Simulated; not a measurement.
All-electron atom: Lr V in [Rn] 5f13.

Calculated with a radial shooting solver on a logarithmic mesh with Libxc functionals: scalar-relativistic Kohn-Sham, PBE, spin-unpolarised, spherical densities, finite nucleus; Fermi nuclear charge, rms radius 5.95 fm (estimated from 0.836 A^(1/3) + 0.57 fm).

Energy parts (eV):
total: -1020121.93
kinetic: 1268085.03
electron-nucleus: -2641222.23
Hartree: 368812.78
exchange-correlation: -15797.52

Orbitals (lengths in bohr, moments of r in powers of bohr; <r^-3> diverges for s and p1/2; r(max) is where P^2 peaks):
orbital  occ.  eigenvalue (eV)  <r^-3>   <1/r>      <r>    r(max)
1s          2        -153792.5       -   153.0  0.01143  0.006493
2s          2        -30128.67       -   36.15  0.04791   0.04015
2p          6        -23874.91   78120   27.99  0.04633   0.03566
3s          2        -7904.331       -   13.14   0.1241    0.1147
3p          6        -6211.031   19830   10.90   0.1312    0.1206
3d         10        -4992.706    1956   9.952   0.1201   0.09921
4s          2        -2173.150       -   5.761   0.2658    0.2543
4p          6        -1622.801    5529   4.889   0.2917    0.2777
4d         10        -1158.388   507.7   4.402   0.3012    0.2801
4f         14        -697.9620   118.0   4.060   0.2897    0.2385
5s          2        -542.4283       -   2.686   0.5352    0.5142
5p          6        -364.2148    1465   2.261   0.6099    0.5787
5d         10        -202.6320   114.3   1.907   0.7002    0.6424
5f         13         -55.1596   15.52   1.384   0.9510    0.7576
6s          2        -113.1899       -   1.154    1.157     1.065
6p          6         -70.5426   239.5  0.8961    1.442     1.294

The highest occupied level is 5f at -55.160 eV. The electron density at the nucleus is 1.782e+07 e/bohr^3 (large components only). Summed over all electrons, <r^2> = 43.19 bohr^2, which gives a Langevin (diamagnetic) susceptibility term of -34.2 x 10^-6 cm^3/mol.

The run behind this took 0.13 s of wall time on one thread (processor not recorded).
